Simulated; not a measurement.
Born–Oppenheimer molecular dynamics of a periodic cell of 16 atoms, Th (surface Th(111)). It starts from a relaxed structure.

Theory: DFT PBEsol, scalar-relativistic, plane waves, PAW. Settings: accuracy low, cutoff 250 eV, k mesh 3x3x1, fermi-dirac smearing 0.05 eV, no spin polarisation.

```json
{
 "ensemble": "NVT, Langevin thermostat",
 "time step": "3 fs",
 "steps asked": "200",
 "set temperature": "300 K",
 "friction": "0.02 /fs",
 "atoms held": "1 to 4",
 "seed": "373155"
}
```

Frames 30 fs apart, positions in Å, forces in eV/Å.

Velocities at 90 fs (Å/ps):

```
Th 0.00 0.00 0.00
Th 0.00 0.00 0.00
Th 0.00 0.00 0.00
Th 0.00 0.00 0.00
Th 1.19 -0.14 0.20
Th -1.37 -0.55 -0.37
Th 0.83 -0.36 -0.29
Th 1.38 -0.77 -0.16
Th 0.20 1.05 1.42
Th 0.50 -1.08 -1.65
Th 1.59 1.64 -0.92
Th -0.80 -0.45 -0.03
Th 1.46 0.61 -0.20
Th 1.34 -0.35 -1.28
Th -0.15 -0.76 0.86
Th 0.49 0.42 0.23
```

```xyz
16
Lattice="7.1842 0.0000 0.0000 3.5921 6.2217 0.0000 0.0000 0.0000 21.7988" Properties=species:S:1:pos:R:3:forces:R:3 time_fs=90 energy_less_start_eV=0.333 T=228
Th 0.000 0.000 1.000 0.02 -0.03 -0.22
Th 3.592 0.000 1.000 0.14 -0.01 -0.04
Th 1.796 3.111 1.000 -0.05 -0.05 0.04
Th 5.388 3.111 1.000 -0.02 0.07 -0.02
Th 1.849 0.929 3.738 -0.03 0.49 0.44
Th 5.477 1.063 3.777 -0.35 0.07 -0.11
Th 3.550 4.172 3.773 0.30 -0.34 -0.02
Th 7.201 4.133 3.791 0.02 -0.07 0.01
Th -0.025 2.102 6.643 0.95 0.16 -0.71
Th 3.660 2.074 6.517 -0.75 -0.05 0.09
Th 1.855 5.282 6.530 -0.23 -0.61 0.06
Th 5.403 5.106 6.668 0.00 0.54 -0.71
Th -0.015 0.168 9.277 0.09 -0.56 0.69
Th 3.544 -0.037 9.297 0.26 0.31 0.28
Th 1.910 3.221 9.343 -0.15 -0.15 -0.19
Th 5.404 3.070 9.338 -0.20 0.23 0.39
16
Lattice="7.1842 0.0000 0.0000 3.5921 6.2217 0.0000 0.0000 0.0000 21.7988" Properties=species:S:1:pos:R:3:forces:R:3 time_fs=120 energy_less_start_eV=0.266 T=255
Th 0.000 0.000 1.000 0.01 -0.01 -0.16
Th 3.592 0.000 1.000 0.10 -0.04 -0.03
Th 1.796 3.111 1.000 -0.03 -0.03 0.04
Th 5.388 3.111 1.000 0.02 0.05 -0.02
Th 1.855 0.946 3.750 -0.27 0.31 0.31
Th 5.421 1.043 3.775 0.08 0.04 -0.08
Th 3.581 4.151 3.769 0.17 -0.11 -0.05
Th 7.214 4.112 3.800 -0.03 -0.03 -0.01
Th 0.009 2.132 6.671 0.51 0.10 -0.89
Th 3.618 2.056 6.475 -0.33 0.05 0.39
Th 1.877 5.284 6.537 -0.31 -0.52 -0.01
Th 5.382 5.120 6.661 0.14 0.38 -0.59
Th -0.011 0.192 9.289 0.16 -0.64 0.69
Th 3.599 -0.020 9.285 0.04 0.29 0.28
Th 1.895 3.210 9.336 0.02 -0.07 -0.09
Th 5.405 3.089 9.349 -0.26 0.23 0.21
16
Lattice="7.1842 0.0000 0.0000 3.5921 6.2217 0.0000 0.0000 0.0000 21.7988" Properties=species:S:1:pos:R:3:forces:R:3 time_fs=150 energy_less_start_eV=0.242 T=214
Th 0.000 0.000 1.000 -0.03 0.03 -0.05
Th 3.592 0.000 1.000 0.06 0.01 0.02
Th 1.796 3.111 1.000 0.01 -0.06 0.07
Th 5.388 3.111 1.000 0.04 -0.02 -0.02
Th 1.843 0.946 3.786 -0.40 0.32 -0.02
Th 5.376 1.044 3.800 0.39 -0.06 -0.18
Th 3.620 4.142 3.766 -0.10 0.04 -0.10
Th 7.229 4.111 3.786 0.00 -0.08 0.07
Th 0.033 2.155 6.674 -0.11 -0.18 -0.78
Th 3.556 2.071 6.432 0.26 -0.13 0.73
Th 1.878 5.237 6.571 -0.27 0.02 -0.23
Th 5.377 5.131 6.647 0.15 0.29 -0.42
Th -0.004 0.191 9.318 0.13 -0.55 0.47
Th 3.628 -0.018 9.281 -0.08 0.35 0.25
Th 1.872 3.187 9.305 0.10 -0.05 0.26
Th 5.363 3.123 9.372 -0.15 0.07 -0.08
16
Lattice="7.1842 0.0000 0.0000 3.5921 6.2217 0.0000 0.0000 0.0000 21.7988" Properties=species:S:1:pos:R:3:forces:R:3 time_fs=180 energy_less_start_eV=0.281 T=286
Th 0.000 0.000 1.000 -0.03 0.09 -0.02
Th 3.592 0.000 1.000 0.04 0.01 0.09
Th 1.796 3.111 1.000 0.01 -0.07 0.06
Th 5.388 3.111 1.000 0.05 -0.09 -0.04
Th 1.852 0.976 3.805 -0.48 0.15 -0.29
Th 5.359 1.019 3.813 0.41 -0.09 -0.26
Th 3.637 4.154 3.751 -0.24 0.05 -0.05
Th 7.204 4.069 3.786 0.14 0.12 0.02
Th 0.028 2.147 6.651 -0.46 -0.29 -0.45
Th 3.500 2.083 6.414 0.74 -0.29 0.91
Th 1.876 5.189 6.581 -0.31 0.45 -0.28
Th 5.386 5.153 6.614 0.16 0.16 -0.19
Th 0.031 0.166 9.331 0.05 -0.31 0.29
Th 3.663 -0.032 9.329 -0.16 0.43 -0.14
Th 1.886 3.196 9.273 -0.05 -0.19 0.54
Th 5.313 3.172 9.366 0.12 -0.14 -0.18
16
Lattice="7.1842 0.0000 0.0000 3.5921 6.2217 0.0000 0.0000 0.0000 21.7988" Properties=species:S:1:pos:R:3:forces:R:3 time_fs=210 energy_less_start_eV=0.410 T=302
Th 0.000 0.000 1.000 -0.05 0.10 -0.09
Th 3.592 0.000 1.000 0.01 -0.04 0.19
Th 1.796 3.111 1.000 -0.02 -0.01 0.08
Th 5.388 3.111 1.000 0.13 -0.10 -0.04
Th 1.809 0.994 3.797 -0.11 0.07 -0.40
Th 5.355 1.003 3.806 0.21 -0.21 -0.21
Th 3.687 4.155 3.734 -0.55 -0.03 0.03
Th 7.202 4.029 3.834 0.33 0.45 -0.34
Th 0.031 2.134 6.620 -0.67 -0.29 -0.23
Th 3.471 2.068 6.418 1.02 -0.27 0.88
Th 1.915 5.166 6.604 -0.38 0.64 -0.40
Th 5.419 5.178 6.550 0.09 0.02 0.22
Th 0.041 0.191 9.346 0.11 -0.33 0.12
Th 3.693 -0.061 9.383 -0.26 0.59 -0.52
Th 1.874 3.204 9.240 0.01 -0.26 0.79
Th 5.309 3.242 9.318 0.13 -0.33 -0.08
16
Lattice="7.1842 0.0000 0.0000 3.5921 6.2217 0.0000 0.0000 0.0000 21.7988" Properties=species:S:1:pos:R:3:forces:R:3 time_fs=240 energy_less_start_eV=0.444 T=329
Th 0.000 0.000 1.000 -0.09 0.06 -0.25
Th 3.592 0.000 1.000 -0.01 -0.09 0.20
Th 1.796 3.111 1.000 -0.05 0.06 0.01
Th 5.388 3.111 1.000 0.19 -0.07 0.01
Th 1.737 1.017 3.759 0.45 -0.08 -0.19
Th 5.370 0.987 3.796 -0.12 -0.06 -0.17
Th 3.681 4.158 3.719 -0.34 -0.25 0.18
Th 7.229 4.038 3.869 0.06 0.62 -0.61
Th 0.035 2.149 6.586 -0.60 -0.26 -0.12
Th 3.504 1.995 6.447 0.91 0.08 0.59
Th 1.985 5.143 6.588 -0.52 0.56 -0.31
Th 5.441 5.216 6.537 0.07 -0.20 0.27
Th 0.010 0.234 9.317 0.30 -0.49 0.23
Th 3.733 -0.062 9.387 -0.41 0.55 -0.56
Th 1.860 3.199 9.237 0.08 -0.22 0.68
Th 5.312 3.248 9.279 0.09 -0.22 0.03
16
Lattice="7.1842 0.0000 0.0000 3.5921 6.2217 0.0000 0.0000 0.0000 21.7988" Properties=species:S:1:pos:R:3:forces:R:3 time_fs=270 energy_less_start_eV=0.526 T=336
Th 0.000 0.000 1.000 -0.13 0.05 -0.38
Th 3.592 0.000 1.000 0.00 -0.10 0.14
Th 1.796 3.111 1.000 -0.05 0.13 -0.19
Th 5.388 3.111 1.000 0.15 -0.06 0.04
Th 1.712 1.075 3.703 0.61 -0.44 0.24
Th 5.368 0.977 3.798 -0.26 0.17 -0.22
Th 3.638 4.185 3.709 0.17 -0.38 0.30
Th 7.245 4.048 3.853 -0.34 0.77 -0.55
Th -0.018 2.188 6.558 -0.08 -0.39 -0.10
Th 3.534 1.950 6.465 0.53 0.27 0.50
Th 2.038 5.135 6.551 -0.78 0.38 -0.02
Th 5.453 5.231 6.562 0.07 -0.06 0.03
Th -0.037 0.246 9.292 0.45 -0.56 0.31
Th 3.743 -0.076 9.427 -0.46 0.51 -0.75
Th 1.833 3.183 9.261 0.17 -0.17 0.36
Th 5.327 3.228 9.243 -0.06 -0.12 0.30
16
Lattice="7.1842 0.0000 0.0000 3.5921 6.2217 0.0000 0.0000 0.0000 21.7988" Properties=species:S:1:pos:R:3:forces:R:3 time_fs=300 energy_less_start_eV=0.694 T=373
Th 0.000 0.000 1.000 -0.10 0.09 -0.41
Th 3.592 0.000 1.000 0.03 -0.10 0.03
Th 1.796 3.111 1.000 -0.09 0.19 -0.35
Th 5.388 3.111 1.000 0.13 -0.06 0.14
Th 1.744 1.124 3.664 0.35 -0.64 0.50
Th 5.372 0.959 3.808 -0.20 0.59 -0.39
Th 3.576 4.215 3.704 0.75 -0.50 0.28
Th 7.250 4.105 3.846 -0.70 0.48 -0.55
Th -0.076 2.202 6.528 0.56 -0.38 -0.09
Th 3.570 1.920 6.471 0.03 0.38 0.56
Th 2.054 5.150 6.502 -0.94 0.02 0.54
Th 5.438 5.217 6.577 0.12 0.24 -0.17
Th -0.064 0.260 9.279 0.44 -0.71 0.27
Th 3.722 -0.112 9.462 -0.37 0.53 -0.91
Th 1.808 3.123 9.308 0.26 0.06 -0.12
Th 5.359 3.225 9.202 -0.26 -0.19 0.64
16
Lattice="7.1842 0.0000 0.0000 3.5921 6.2217 0.0000 0.0000 0.0000 21.7988" Properties=species:S:1:pos:R:3:forces:R:3 time_fs=330 energy_less_start_eV=0.762 T=343
Th 0.000 0.000 1.000 -0.13 0.08 -0.29
Th 3.592 0.000 1.000 0.07 -0.09 -0.05
Th 1.796 3.111 1.000 -0.07 0.21 -0.30
Th 5.388 3.111 1.000 0.11 -0.03 0.20
Th 1.774 1.117 3.661 0.05 -0.53 0.49
Th 5.349 1.008 3.820 0.11 0.60 -0.60
Th 3.557 4.235 3.729 0.90 -0.44 0.09
Th 7.270 4.159 3.835 -0.82 0.19 -0.43
Th -0.058 2.190 6.509 0.63 -0.03 -0.02
Th 3.594 1.901 6.478 -0.15 0.64 0.73
Th 2.076 5.205 6.467 -1.09 -0.40 0.94
Th 5.429 5.240 6.615 0.29 0.04 -0.37
Th -0.051 0.234 9.289 0.27 -0.68 0.26
Th 3.709 -0.144 9.469 -0.28 0.59 -0.87
Th 1.758 3.088 9.355 0.40 0.16 -0.45
Th 5.363 3.218 9.203 -0.28 -0.30 0.67
16
Lattice="7.1842 0.0000 0.0000 3.5921 6.2217 0.0000 0.0000 0.0000 21.7988" Properties=species:S:1:pos:R:3:forces:R:3 time_fs=360 energy_less_start_eV=0.674 T=303
Th 0.000 0.000 1.000 -0.16 0.09 -0.20
Th 3.592 0.000 1.000 0.12 -0.12 -0.09
Th 1.796 3.111 1.000 -0.07 0.18 -0.14
Th 5.388 3.111 1.000 0.11 0.02 0.20
Th 1.807 1.071 3.673 -0.21 -0.14 0.35
Th 5.326 1.068 3.821 0.38 0.37 -0.67
Th 3.559 4.254 3.737 0.70 -0.45 0.06
Th 7.261 4.184 3.849 -0.61 -0.02 -0.52
Th 0.003 2.177 6.495 0.30 0.05 0.12
Th 3.602 1.862 6.504 -0.04 1.01 0.66
Th 2.055 5.228 6.444 -0.87 -0.49 1.15
Th 5.425 5.259 6.623 0.21 -0.33 -0.20
Th -0.028 0.194 9.341 0.14 -0.63 -0.02
Th 3.702 -0.136 9.471 -0.23 0.45 -0.80
Th 1.739 3.085 9.351 0.47 0.15 -0.41
Th 5.364 3.155 9.220 -0.22 -0.13 0.52
16
Lattice="7.1842 0.0000 0.0000 3.5921 6.2217 0.0000 0.0000 0.0000 21.7988" Properties=species:S:1:pos:R:3:forces:R:3 time_fs=390 energy_less_start_eV=0.553 T=331
Th 0.000 0.000 1.000 -0.20 0.15 -0.15
Th 3.592 0.000 1.000 0.20 -0.11 -0.14
Th 1.796 3.111 1.000 -0.06 0.13 -0.13
Th 5.388 3.111 1.000 0.08 -0.01 0.15
Th 1.838 1.037 3.676 -0.40 0.25 0.34
Th 5.313 1.105 3.846 0.52 0.16 -0.68
Th 3.563 4.275 3.723 0.41 -0.52 0.25
Th 7.231 4.192 3.826 -0.25 -0.13 -0.37
Th 0.032 2.195 6.495 0.11 -0.15 0.23
Th 3.598 1.856 6.559 0.11 1.15 0.30
Th 2.042 5.223 6.481 -0.68 -0.33 0.93
Th 5.445 5.278 6.582 0.01 -0.53 0.16
Th 0.004 0.125 9.411 0.11 -0.37 -0.43
Th 3.685 -0.086 9.476 -0.15 0.14 -0.73
Th 1.770 3.095 9.337 0.31 0.09 -0.15
Th 5.383 3.106 9.239 -0.13 0.08 0.42
16
Lattice="7.1842 0.0000 0.0000 3.5921 6.2217 0.0000 0.0000 0.0000 21.7988" Properties=species:S:1:pos:R:3:forces:R:3 time_fs=420 energy_less_start_eV=0.439 T=380
Th 0.000 0.000 1.000 -0.21 0.16 -0.21
Th 3.592 0.000 1.000 0.21 -0.12 -0.24
Th 1.796 3.111 1.000 -0.04 0.10 -0.14
Th 5.388 3.111 1.000 0.05 0.02 0.08
Th 1.841 1.004 3.668 -0.39 0.56 0.49
Th 5.307 1.127 3.820 0.49 0.03 -0.31
Th 3.560 4.298 3.724 0.22 -0.64 0.40
Th 7.222 4.187 3.805 -0.08 -0.14 -0.15
Th 0.037 2.210 6.509 0.02 -0.35 0.18
Th 3.603 1.914 6.607 0.16 0.89 -0.28
Th 2.004 5.218 6.562 -0.51 -0.05 0.41
Th 5.440 5.296 6.562 -0.04 -0.50 0.28
Th 0.019 0.084 9.469 0.11 -0.15 -0.67
Th 3.659 -0.023 9.458 -0.08 -0.16 -0.50
Th 1.822 3.095 9.318 -0.01 0.11 0.19
Th 5.376 3.087 9.249 0.08 0.23 0.47
```

Of the whole run (600 fs, mean temperature of the second half 310 K): A run of 0.6 ps of so small a system gives no equilibrium averages. The plane-wave cutoff is below what these datasets need, so energies and pressures aren't converged. Limits of this set-up: coarse k mesh, thin slab, slab without dipole correction, a typed lattice constant that wasn't relaxed here, low accuracy level.

Time of the run: 31 min on 4 threads of Arm Neoverse V1, on a shared host, peak memory 1.5 GiB.
